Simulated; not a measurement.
Born–Oppenheimer molecular dynamics of C$_{3}$H$_{11}$BSi (16 atoms, charge 0, multiplicity 1). It starts from a relaxed structure.

Computed with an electronic-structure code, RKS PBE-D4/STO-3G.

```json
{"ensemble": "NVE (Milne-controlled integrator)", "time step": "0.5 fs", "steps asked": "100", "starting velocities drawn for": "1000 K", "seed": "344821"}
```

Frames 0.5 fs apart, positions in Å, forces in eV/Å.

Velocities at 20.0 fs (Å/ps):

```
B 2.62 -1.33 -7.38
C -3.89 9.59 -1.62
Si 2.56 -5.39 2.28
C -0.60 4.24 -9.39
C -3.81 -6.97 -1.94
H -0.62 8.55 -5.26
H 16.05 -3.11 9.98
H -13.47 23.60 10.81
H -14.41 -23.81 37.58
H -26.33 -8.62 41.46
H 12.69 14.98 24.85
H 13.65 2.88 -20.46
H -4.02 20.19 22.66
H 2.83 13.52 42.12
H 4.74 46.86 26.68
H 8.29 -12.47 -20.32
```

```xyz
16
Properties=species:S:1:pos:R:3:forces:R:3 time_fs=20.0 energy_less_start_eV=0.803 T=556
B 0.555 1.321 1.556 -1.66 0.06 -0.67
C 0.456 1.760 0.065 -0.82 0.14 2.20
Si 1.014 0.053 -0.607 1.15 1.37 -0.67
C -0.055 -1.470 -0.322 0.79 -0.07 0.27
C -1.548 -1.204 -0.517 -0.10 1.35 0.03
H 1.382 1.629 2.314 0.57 0.03 0.10
H -0.318 0.606 1.893 0.11 -0.21 0.49
H -0.564 2.041 -0.250 -0.14 -0.61 -0.06
H 1.044 2.666 -0.036 1.13 0.04 -1.17
H 1.088 0.352 -2.053 0.42 -0.50 0.34
H 2.316 -0.130 0.090 -0.38 -0.25 -0.79
H 0.325 -2.204 -1.031 0.03 -0.63 -0.50
H 0.223 -1.864 0.662 -0.39 -0.11 0.49
H -1.698 -0.180 -0.138 -0.72 0.07 0.29
H -2.289 -1.863 -0.048 0.19 -0.51 0.30
H -1.773 -1.139 -1.582 -0.18 -0.17 -0.65
16
Properties=species:S:1:pos:R:3:forces:R:3 time_fs=20.5 energy_less_start_eV=0.865 T=522
B 0.556 1.320 1.552 -1.61 0.09 -0.55
C 0.454 1.765 0.064 -1.35 -0.53 2.26
Si 1.016 0.050 -0.606 1.17 1.50 -0.16
C -0.055 -1.468 -0.327 0.95 -0.45 0.61
C -1.550 -1.207 -0.518 0.15 2.29 -0.15
H 1.382 1.633 2.312 0.56 0.02 0.05
H -0.310 0.604 1.899 0.06 -0.25 0.47
H -0.571 2.052 -0.244 0.03 -0.66 -0.05
H 1.039 2.654 -0.018 1.54 0.68 -1.32
H 1.076 0.347 -2.032 0.50 -0.40 -0.13
H 2.322 -0.123 0.102 -0.52 -0.26 -0.88
H 0.332 -2.204 -1.042 -0.07 -0.48 -0.25
H 0.220 -1.854 0.674 -0.46 -0.05 0.03
H -1.698 -0.174 -0.117 -0.61 -0.42 -0.11
H -2.286 -1.840 -0.034 -0.12 -0.95 0.42
H -1.769 -1.145 -1.593 -0.23 -0.12 -0.26
16
Properties=species:S:1:pos:R:3:forces:R:3 time_fs=21.0 energy_less_start_eV=0.965 T=466
B 0.557 1.320 1.548 -1.53 0.11 -0.39
C 0.452 1.770 0.064 -1.78 -1.10 2.28
Si 1.017 0.047 -0.604 1.16 1.61 0.38
C -0.055 -1.466 -0.332 1.08 -0.82 0.90
C -1.552 -1.210 -0.519 0.36 3.07 -0.34
H 1.384 1.637 2.309 0.51 0.00 -0.02
H -0.301 0.602 1.906 0.02 -0.27 0.43
H -0.578 2.062 -0.239 0.19 -0.70 -0.05
H 1.037 2.644 -0.004 1.86 1.21 -1.42
H 1.064 0.341 -2.011 0.58 -0.30 -0.63
H 2.326 -0.117 0.111 -0.61 -0.27 -0.95
H 0.339 -2.204 -1.053 -0.18 -0.31 0.03
H 0.217 -1.845 0.686 -0.51 -0.01 -0.39
H -1.699 -0.168 -0.096 -0.50 -0.82 -0.49
H -2.284 -1.820 -0.019 -0.37 -1.32 0.50
H -1.766 -1.152 -1.605 -0.27 -0.08 0.14
16
Properties=species:S:1:pos:R:3:forces:R:3 time_fs=21.5 energy_less_start_eV=1.078 T=404
B 0.557 1.319 1.544 -1.41 0.14 -0.18
C 0.449 1.774 0.065 -2.05 -1.48 2.26
Si 1.019 0.045 -0.603 1.12 1.70 0.89
C -0.055 -1.464 -0.336 1.18 -1.14 1.13
C -1.554 -1.212 -0.520 0.48 3.60 -0.47
H 1.387 1.642 2.307 0.43 -0.04 -0.12
H -0.293 0.598 1.913 -0.01 -0.28 0.39
H -0.584 2.070 -0.234 0.32 -0.72 -0.06
H 1.039 2.637 0.006 2.04 1.53 -1.48
H 1.054 0.335 -1.992 0.64 -0.18 -1.13
H 2.330 -0.111 0.118 -0.66 -0.28 -1.00
H 0.345 -2.205 -1.065 -0.30 -0.14 0.30
H 0.212 -1.835 0.697 -0.53 0.01 -0.75
H -1.701 -0.165 -0.076 -0.40 -1.10 -0.82
H -2.283 -1.803 -0.003 -0.52 -1.58 0.53
H -1.763 -1.159 -1.616 -0.32 -0.04 0.50
16
Properties=species:S:1:pos:R:3:forces:R:3 time_fs=22.0 energy_less_start_eV=1.176 T=350
B 0.557 1.318 1.540 -1.28 0.17 0.05
C 0.446 1.778 0.065 -2.09 -1.61 2.20
Si 1.020 0.043 -0.602 1.05 1.77 1.35
C -0.054 -1.462 -0.340 1.23 -1.40 1.30
C -1.556 -1.214 -0.521 0.50 3.88 -0.50
H 1.391 1.646 2.304 0.34 -0.08 -0.22
H -0.285 0.595 1.922 -0.03 -0.28 0.34
H -0.590 2.076 -0.229 0.41 -0.71 -0.08
H 1.046 2.634 0.014 2.02 1.59 -1.50
H 1.046 0.328 -1.976 0.68 -0.07 -1.59
H 2.331 -0.105 0.123 -0.68 -0.30 -1.02
H 0.350 -2.207 -1.075 -0.40 0.01 0.54
H 0.206 -1.825 0.706 -0.53 0.00 -1.04
H -1.704 -0.163 -0.058 -0.32 -1.27 -1.09
H -2.283 -1.789 0.014 -0.54 -1.71 0.46
H -1.761 -1.166 -1.625 -0.37 0.00 0.81
16
Properties=species:S:1:pos:R:3:forces:R:3 time_fs=22.5 energy_less_start_eV=1.239 T=315
B 0.557 1.318 1.536 -1.15 0.19 0.30
C 0.443 1.782 0.067 -1.88 -1.48 2.12
Si 1.022 0.041 -0.601 0.95 1.84 1.68
C -0.054 -1.461 -0.344 1.23 -1.58 1.41
C -1.557 -1.214 -0.522 0.40 3.90 -0.42
H 1.395 1.650 2.301 0.24 -0.13 -0.33
H -0.277 0.590 1.931 -0.04 -0.25 0.28
H -0.594 2.080 -0.224 0.46 -0.68 -0.12
H 1.058 2.634 0.018 1.79 1.37 -1.49
H 1.039 0.321 -1.963 0.72 0.02 -1.96
H 2.331 -0.101 0.125 -0.64 -0.32 -1.01
H 0.355 -2.208 -1.084 -0.48 0.13 0.74
H 0.198 -1.815 0.713 -0.50 -0.03 -1.23
H -1.708 -0.165 -0.043 -0.24 -1.31 -1.30
H -2.284 -1.780 0.032 -0.42 -1.71 0.29
H -1.760 -1.173 -1.633 -0.42 0.04 1.05
16
Properties=species:S:1:pos:R:3:forces:R:3 time_fs=23.0 energy_less_start_eV=1.261 T=303
B 0.557 1.317 1.532 -1.01 0.20 0.56
C 0.439 1.786 0.068 -1.45 -1.16 2.00
Si 1.024 0.039 -0.599 0.81 1.92 1.86
C -0.053 -1.460 -0.347 1.17 -1.68 1.46
C -1.559 -1.214 -0.524 0.22 3.70 -0.21
H 1.401 1.654 2.297 0.15 -0.17 -0.43
H -0.268 0.585 1.942 -0.03 -0.22 0.21
H -0.598 2.083 -0.220 0.45 -0.63 -0.18
H 1.075 2.637 0.018 1.37 0.94 -1.45
H 1.034 0.314 -1.955 0.74 0.09 -2.20
H 2.330 -0.097 0.125 -0.57 -0.34 -0.98
H 0.358 -2.209 -1.092 -0.54 0.21 0.89
H 0.190 -1.805 0.716 -0.45 -0.09 -1.32
H -1.712 -0.170 -0.031 -0.18 -1.25 -1.44
H -2.286 -1.774 0.051 -0.19 -1.62 0.03
H -1.760 -1.180 -1.639 -0.48 0.08 1.19
16
Properties=species:S:1:pos:R:3:forces:R:3 time_fs=23.5 energy_less_start_eV=1.248 T=310
B 0.556 1.317 1.528 -0.88 0.20 0.82
C 0.435 1.789 0.070 -0.86 -0.73 1.87
Si 1.026 0.037 -0.598 0.65 2.01 1.86
C -0.052 -1.459 -0.351 1.05 -1.69 1.45
C -1.560 -1.214 -0.525 0.00 3.32 0.08
H 1.406 1.657 2.292 0.06 -0.22 -0.52
H -0.260 0.580 1.952 -0.02 -0.17 0.13
H -0.600 2.084 -0.216 0.39 -0.55 -0.24
H 1.094 2.643 0.014 0.84 0.38 -1.38
H 1.030 0.307 -1.952 0.75 0.13 -2.26
H 2.327 -0.094 0.122 -0.45 -0.36 -0.91
H 0.360 -2.210 -1.097 -0.57 0.25 0.98
H 0.180 -1.796 0.717 -0.38 -0.17 -1.32
H -1.717 -0.178 -0.022 -0.14 -1.08 -1.52
H -2.288 -1.773 0.070 0.10 -1.45 -0.29
H -1.761 -1.187 -1.641 -0.53 0.11 1.25
16
Properties=species:S:1:pos:R:3:forces:R:3 time_fs=24.0 energy_less_start_eV=1.213 T=330
B 0.555 1.317 1.525 -0.76 0.19 1.07
C 0.430 1.792 0.073 -0.20 -0.30 1.71
Si 1.028 0.036 -0.596 0.45 2.11 1.66
C -0.050 -1.459 -0.354 0.88 -1.61 1.39
C -1.562 -1.212 -0.526 -0.22 2.80 0.42
H 1.412 1.660 2.285 -0.02 -0.26 -0.58
H -0.252 0.574 1.963 0.00 -0.10 0.05
H -0.602 2.084 -0.212 0.29 -0.47 -0.32
H 1.116 2.650 0.008 0.26 -0.19 -1.29
H 1.028 0.300 -1.955 0.75 0.14 -2.15
H 2.323 -0.092 0.118 -0.30 -0.37 -0.82
H 0.361 -2.210 -1.100 -0.57 0.25 1.01
H 0.170 -1.786 0.714 -0.29 -0.27 -1.21
H -1.722 -0.189 -0.017 -0.11 -0.82 -1.52
H -2.291 -1.775 0.088 0.42 -1.25 -0.63
H -1.764 -1.193 -1.641 -0.59 0.15 1.21
16
Properties=species:S:1:pos:R:3:forces:R:3 time_fs=24.5 energy_less_start_eV=1.168 T=354
B 0.554 1.316 1.521 -0.65 0.17 1.30
C 0.426 1.795 0.075 0.47 0.08 1.53
Si 1.029 0.034 -0.594 0.22 2.22 1.28
C -0.049 -1.459 -0.356 0.65 -1.44 1.28
C -1.563 -1.210 -0.528 -0.38 2.17 0.76
H 1.418 1.662 2.278 -0.07 -0.29 -0.63
H -0.244 0.568 1.974 0.02 -0.03 -0.04
H -0.603 2.083 -0.209 0.16 -0.38 -0.40
H 1.138 2.656 -0.002 -0.30 -0.70 -1.17
H 1.029 0.294 -1.963 0.75 0.13 -1.87
H 2.318 -0.091 0.111 -0.11 -0.39 -0.71
H 0.361 -2.209 -1.101 -0.55 0.19 0.99
H 0.159 -1.778 0.709 -0.18 -0.39 -1.01
H -1.727 -0.201 -0.015 -0.11 -0.47 -1.45
H -2.292 -1.780 0.105 0.72 -1.03 -0.95
H -1.767 -1.199 -1.638 -0.64 0.17 1.09
16
Properties=species:S:1:pos:R:3:forces:R:3 time_fs=25.0 energy_less_start_eV=1.126 T=378
B 0.553 1.316 1.518 -0.55 0.13 1.50
C 0.422 1.798 0.079 1.08 0.36 1.33
Si 1.031 0.033 -0.592 -0.03 2.34 0.76
C -0.047 -1.459 -0.359 0.39 -1.20 1.13
C -1.565 -1.208 -0.529 -0.47 1.46 1.07
H 1.423 1.664 2.268 -0.11 -0.31 -0.64
H -0.236 0.562 1.985 0.04 0.04 -0.12
H -0.603 2.081 -0.208 0.02 -0.28 -0.48
H 1.159 2.660 -0.015 -0.80 -1.12 -1.04
H 1.031 0.288 -1.975 0.74 0.09 -1.47
H 2.313 -0.090 0.103 0.11 -0.41 -0.57
H 0.359 -2.209 -1.099 -0.49 0.10 0.90
H 0.147 -1.770 0.701 -0.07 -0.52 -0.72
H -1.733 -0.215 -0.017 -0.13 -0.03 -1.30
H -2.292 -1.787 0.119 0.96 -0.82 -1.23
H -1.773 -1.205 -1.632 -0.68 0.19 0.89
16
Properties=species:S:1:pos:R:3:forces:R:3 time_fs=25.5 energy_less_start_eV=1.093 T=396
B 0.552 1.315 1.516 -0.46 0.09 1.66
C 0.418 1.802 0.082 1.60 0.53 1.11
Si 1.033 0.032 -0.590 -0.30 2.44 0.17
C -0.045 -1.459 -0.361 0.09 -0.89 0.95
C -1.567 -1.205 -0.530 -0.47 0.70 1.32
H 1.429 1.665 2.258 -0.11 -0.32 -0.63
H -0.228 0.555 1.996 0.05 0.11 -0.21
H -0.603 2.078 -0.207 -0.11 -0.20 -0.56
H 1.179 2.662 -0.030 -1.22 -1.43 -0.89
H 1.034 0.282 -1.990 0.72 0.04 -0.99
H 2.308 -0.091 0.093 0.34 -0.43 -0.43
H 0.356 -2.207 -1.095 -0.41 -0.04 0.76
H 0.135 -1.764 0.692 0.05 -0.65 -0.36
H -1.739 -0.229 -0.022 -0.17 0.46 -1.09
H -2.289 -1.796 0.131 1.15 -0.62 -1.45
H -1.780 -1.210 -1.624 -0.73 0.20 0.63
```

Of the whole run (50 fs, mean temperature of the second half 492 K): The conserved energy stayed within 0.045 meV per atom of its start (net change -0.002 meV per atom), so the integration is sound. A run of 0.05 ps of so small a system gives no equilibrium averages. Limits of this set-up: minimal basis.

Run time: 3.2 min on 1 CPU thread of a shared host.
